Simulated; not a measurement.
Start from `CC([SeH])=C=N` and change one atom or group to get `N=C=C([SiH3])[SeH]`.

PBE0-D4/def2-TZVP geometries, multiplicity 1. Each molecule was computed in one conformer, which needn't be the lowest.

Scalar relativity is left out up to krypton.

```json
{"property": "LUMO energy (ωB97M-V/def2-TZVPP) / eV", "`CC([SeH])=C=N`": "1.40"}
{"property": "HOMO–LUMO gap (B3LYP/def2-TZVPP) / eV", "`CC([SeH])=C=N`": "5.40"}
{"property": "LUMO energy (PBE/def2-TZVPP) / eV", "`CC([SeH])=C=N`": "-1.72"}
{"property": "LUMO energy (B3LYP/def2-TZVPP) / eV", "`CC([SeH])=C=N`": "-0.95"}
{"property": "HOMO–LUMO gap (PBE/def2-TZVPP) / eV", "`CC([SeH])=C=N`": "3.69"}
{"property": "size of the dipole moment (PBE/def2-TZVPP) / D", "`CC([SeH])=C=N`": "2.07"}
```

(1) Give the same properties after the change, and the shifts. (Estimate.)

Answers

(1) The calculation gave: 
```
                                      property  `N=C=C([SiH3])[SeH]`  shift
         LUMO energy (ωB97M-V/def2-TZVPP) / eV                  1.04  -0.36
         HOMO–LUMO gap (B3LYP/def2-TZVPP) / eV                  5.29  -0.11
             LUMO energy (PBE/def2-TZVPP) / eV                 -2.03  -0.31
           LUMO energy (B3LYP/def2-TZVPP) / eV                 -1.28  -0.33
           HOMO–LUMO gap (PBE/def2-TZVPP) / eV                  3.61  -0.08
size of the dipole moment (PBE/def2-TZVPP) / D                  1.87  -0.20
```

With PBE0 the HOMO falls by 0.24 eV and the LUMO falls by 0.35 eV, so the gap narrows by about 0.11 eV. PBE moves the HOMO by -0.23 eV and ωB97M-V by -0.26 eV. Dipoles are sizes alone; their direction can turn.

B3LYP here is the variant with VWN-RPA as its local correlation; programs differ in this.

Spin–orbit coupling is left out; it splits and shifts lone-pair levels of the heavy atoms by tenths of an eV.

Positive LUMOs are unbound, so they and the gaps depend on the basis.

Wall times of runs on species here (10 atoms): PBE0-D4/def2-TZVPP single point (2 runs), 2 to 4.1 s each; B97M-V/def2-TZVPP single point, 11 s; wB97M-V/def2-TZVPP single point (2 runs), 6 to 16 s each; PBE0-D4/def2-TZVP relaxation (2 runs), 25 to 58 s each; PBE0-D4/def2-TZVP vibrational analysis, 3.4 min. They ran on 4 threads of Arm Neoverse V1 or Intel Xeon 6975P-C. The hosts were shared with other jobs. The program was a development build.
